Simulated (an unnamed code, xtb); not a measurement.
# C5H12O2: 7 structures ranked

7 gas-phase structures of C5H12O2, from a drawn sample of its isomers (lower ones may exist). Each was relaxed with GFN2-xTB; where two conformers were screened, the lower at r2SCAN-D4/def2-SVP is listed:

A. `COC(C)(C)OC`, a singlet
B. `CCCOCOC`, a singlet
C. `COCC(C)(C)O`, a singlet
D. `CC[C@H](O)CCO`, a singlet
E. `CC(C)[C@H](O)CO`, a singlet
F. `COC(C)(C)CO`, a singlet
G. `COCOC(C)C`, a singlet

Q: Estimate their order in r2SCAN-D4/def2-SVP energy at these geometries, lowest first.

A: Calculated order at r2SCAN-D4/def2-SVP: D (0.0), E (2.3), C (18.4), F (27.3), A (31.1), G (37.8), B (48.4) kJ/mol. Less than 1 kcal/mol parts D and E; F and A, so the order within those pairs means little.

Energies above the lowest of each column, in kJ/mol; the last columns are at B3LYP-D3(BJ)/def2-SVP geometries and were run for some of them only (a dash: not run or not comparable):

| structure | GFN2-xTB | HF/STO-3G | r2SCAN-D4/def2-SVP | B3LYP-D3(BJ)/def2-SVP | CCSD(T)/def2-SVP + ΔMP2/def2-TZVPP |
| --- | --- | --- | --- | --- | --- |
| D | 18.3 | 40.4 | 0.0 | 0.0 | 0.0 |
| E | 15.4 | 52.9 | 2.3 | 5.5 | 0.7 |
| C | 9.8 | 23.9 | 18.4 | 20.8 | 23.8 |
| F | 16.5 | 36.9 | 27.3 | 28.8 | 33.1 |
| A | 0.0 | 0.0 | 31.1 | 33.5 | 45.1 |
| G | 5.4 | 4.0 | 37.8 | 36.3 | 51.7 |
| B | 14.9 | 7.7 | 48.4 | – | – |

CCSD(T)/def2-SVP + ΔMP2/def2-TZVPP puts D lowest of those it was run on, with E within 1 kcal/mol; GFN2-xTB picks A, HF/STO-3G picks A. Some further structures that were screened fall inside this span and aren't listed. Flexible structures stand in one conformer each, not always the lowest. Frequencies (GFN2-xTB) were run for A, C, D, E, F, G alone. ΔMP2 is the change of the MP2 energy from the smaller to the larger basis.

Over these structures GFN2-xTB departs from r2SCAN-D4/def2-SVP by 17.3 kJ/mol on average once a common shift is removed. The r2SCAN-D4/def2-SVP energy: about 3.3 s on a shared host (unnamed code).

Hardware for the timed runs behind this: 2 threads of Intel Xeon Platinum 8259CL (Skylake/Cascade Lake). The machines were shared with other jobs. The unnamed code was a development build.
